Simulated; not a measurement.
Polarisability of the neon ion Ne7+, [He] 2s1, at imaginary frequency. Method: non-relativistic Kohn-Sham, exchange-only LDA, spin-polarised, spherical densities, point nucleus; open shells are filled with parallel spins first; computed with a radial shooting solver on a logarithmic mesh with Libxc functionals. Response by self-consistent Sternheimer equations with the Hartree and adiabatic exchange-only LDA kernel.

w (hartree),alpha1(iw) (bohr^3),alpha2(iw) (bohr^5)
0.00266,0.4013,0.03943
0.0143,0.4011,0.03943
0.0360,0.4001,0.03942
0.0697,0.3966,0.03942
0.118,0.3881,0.03941
0.186,0.3701,0.03938
0.280,0.3370,0.03931
0.413,0.2845,0.03918
0.605,0.2155,0.03890
0.892,0.1437,0.03829
1.35,0.08513,0.03694
2.12,0.04672,0.03379
3.59,0.02461,0.02668
6.94,0.01136,0.01421
17.5,0.003389,0.003263

Static values: alpha1 = 0.4013 bohr^3 (0.05947 angstrom^3; uncoupled 0.4712), alpha2 = 0.03943 bohr^5, alpha3 = 0.02760 bohr^7. C6 = 0.08218, C8 = 0.07861, triple-dipole C9 = 0.02379 atomic units. One-pole (London) frequency 4 C6 / (3 alpha1^2) = 0.680 hartree, against 8.226 for minus the highest occupied eigenvalue. The dipole shielding factor is 0.300, as the force sum rule N/Z = 0.300 demands.

Run time: the run behind this took 0.14 s on one thread (processor not recorded).
